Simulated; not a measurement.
H, configuration 1s1 (the NIST ground configuration).

Method: non-relativistic Kohn-Sham, exchange-only r2SCAN, spin-polarised, spherical densities, point nucleus; open shells are filled with parallel spins first; meta-GGA in the generalised Kohn-Sham scheme; computed with a radial shooting solver on a logarithmic mesh with Libxc functionals.

Energy parts (hartree):
| part | energy |
|---|---|
| total | -0.50017 |
| kinetic | 0.50017 |
| electron-nucleus | -0.99998 |
| Hartree | 0.31034 |
| exchange | -0.31071 |

Orbitals (lengths in bohr, moments of r in powers of bohr; <r^-3> diverges for s and p1/2; r(max) is where P^2 peaks):
orbital,occ.,eigenvalue (hartree),<r^-3>,r(max),<1/r>
1s up,1,-0.29494,-,0.9863,1.0000

The highest occupied level is 1s up at -8.026 eV. The electron density at the nucleus is 0.3262 e/bohr^3. The density falls to 0.001 e/bohr^3 at r = 2.90 bohr. The spin density at the nucleus is 0.3262 e/bohr^3 (1s 0.3262), a Fermi contact field of 17.1 T. Virial ratio -V/T = 2.00000. Spin moment in Bohr magnetons: 1. For comparison, the ionisation energy in NIST's Atomic Spectra Database is 13.598 eV (theoretical). In exact Kohn-Sham theory the highest level is minus the ionisation energy, but local and semilocal functionals leave it too shallow, through self-interaction and a potential that decays too fast; potentials with the right tail come closer.

Run time: the calculation behind this took 0.04 s on one thread (processor not recorded).
